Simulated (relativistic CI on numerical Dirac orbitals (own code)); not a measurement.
# What each ingredient does to the levels of Lr97+

Base calculation: Dirac-Coulomb-Breit CI, KLI orbitals optimised for each configuration, model QED, unscaled Slater integrals.

Configuration list (outside the closed core 1s2): 2s2 2p2, 2s 2p3, 2p4, 2s2 2p 3s, 2s2 2p 3p, 2s2 2p 3d, 2p3 3s, 2p3 3p, 2p3 3d, 2s 2p2 3s, 2s 2p2 3p, 2s 2p2 3d, 2s2 2p 4s, 2s2 2p 4p, 2s2 2p 4d, 2s2 2p 4f, 2s2 3s2, 2s2 3s 3p, 2s2 3s 3d, 2s2 2p 5s, 2s2 3p2, 2s2 2p 5p, 2s2 2p 5d, 2s2 2p 5f, 2s2 2p 5g, 2s2 3p 3d, 2s 2p2 4s, 2s 2p 3s2, 2s2 3d2, 2s 2p2 4p, 2s 2p2 4d, 2s 2p2 4f, 2s 2p 3s 3p, 2s 2p 3s 3d, 2s 2p 3p2, 2s 2p 3p 3d. Levels of other configurations are missing.

Variants: (1) P86 correlation estimate; (2) configuration mixing switched off. Shifts of the energy above 2s2 2p2 3P_0, in eV, for the lowest level and the first level of each name with at least 55 % of one term (blank where a level changes its place among those of its configuration and J or its character, or is not in the variant):

| Level | Base | Δ(1) | Δ(2) |
| --- | --- | --- | --- |
| 2s2 2p2 3P_0 | 0.0 | 0.0 | 0.0 |
| 2s2 2p2 3P_1 | 7099.5 | 0.0 | -3.0 |
| 2s2 2p2 1D_2 | 7112.7 | 0.0 | -3.0 |
| 2s2 2p2 3P_2 | 14296.3 | 0.0 | +4.0 |
| 2s2 2p2 1S_0 | 14401.6 | 0.0 | +5.3 |
| 2s 2p3 3D°_3 | 14749.9 | -0.2 | -4.9 |
| 2s 2p3 3P°_0 | 14879.3 | -0.2 | -4.7 |
| 2s 2p3 1D°_2 | 14914.1 | -0.2 | -4.2 |
| 2s 2p3 3P°_1 | 14921.8 | -0.2 | -4.6 |
| 2p4 3P_2 | 15481.3 | -0.3 | -12.5 |
| 2p4 1S_0 | 15588.5 | -0.3 | -13.8 |
| 2p4 3P_1 | 22637.6 | -0.3 | -5.5 |
| 2p4 1D_2 | 22650.8 | -0.3 | -5.3 |
| 2s2 2p 3s 3P°_0 | 23917.8 | +1.3 | -0.6 |

At this charge energies of transitions that change n are usually good to better than 1 %, and those within a shell (Δn = 0) to a few per cent.

Ionisation energy from the two ground configurations alone: base 41550.9 eV. The NIST ASD value (theoretical) is 41600 eV.

LS names give the leading component of a level, which can be under half, so a name can repeat, a term be missing and a line seem to break the LS rules.

Time and hardware: 3 timed runs behind this needed 4.2 to 4.5 s of wall time each, on one thread (processor not recorded).
